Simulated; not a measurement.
```yaml
crystal:
  periodic: [false, false, false]
  atoms:
    - {symbol: Fe, position_ang: [0.259755, 0.003074, -0.172307]}
    - {symbol: C, position_ang: [0.645651, -1.142450, 1.517694]}
    - {symbol: C, position_ang: [-0.728517, -0.731885, 1.474578]}
    - {symbol: C, position_ang: [-0.765159, 0.682385, 1.475637]}
    - {symbol: C, position_ang: [0.586576, 1.162341, 1.521370]}
    - {symbol: C, position_ang: [1.439501, 0.031251, 1.555750]}
    - {symbol: H, position_ang: [1.015122, -2.166592, 1.524115]}
    - {symbol: H, position_ang: [-1.597002, -1.388751, 1.445334]}
    - {symbol: H, position_ang: [-1.666243, 1.293886, 1.446727]}
    - {symbol: H, position_ang: [0.903290, 2.204053, 1.531914]}
    - {symbol: H, position_ang: [2.527137, 0.059466, 1.542612]}
    - {symbol: I, position_ang: [2.432784, 0.037118, -1.595867]}
    - {symbol: P, position_ang: [-0.436821, 1.556753, -1.354623]}
    - {symbol: F, position_ang: [0.268997, 2.970750, -1.253286]}
    - {symbol: F, position_ang: [-1.917432, 2.081121, -1.084152]}
    - {symbol: F, position_ang: [-0.542435, 1.456579, -2.925324]}
    - {symbol: P, position_ang: [-0.397670, -1.563587, -1.360843]}
    - {symbol: F, position_ang: [-0.511178, -1.457458, -2.930637]}
    - {symbol: F, position_ang: [-1.862843, -2.129586, -1.089405]}
    - {symbol: F, position_ang: [0.346477, -2.958459, -1.269276]}
basis:
  gaussian: {orbitals: def2-TZVP}
total_charge: 1
magnetization: {spin_polarized: true, initial_magnetization: 1}
hamiltonian: {xc: pbe0, dispersion: d4}
scf: {omitted_lower_state_checks: [starts]}
output: {orbitals: {seedname: orbitals}}
```

```sh
$ dft run in.yaml --threads 6 --pin off --events-out ev --progress --plain --max-ram 7833MiB
```

**Question.** Does this run fit into the memory that it is given?

**Answer.** No. It has 540 basis functions, and the program plans for 11 GiB where 8 GiB are given.

Cost: the PBE0-D4/def2-TZVP single point behind this (20 atoms in its input) lasted 9.5 s of wall time on 6 threads of Intel Xeon at 2.7 GHz. The host was shared, and the program was a development build.
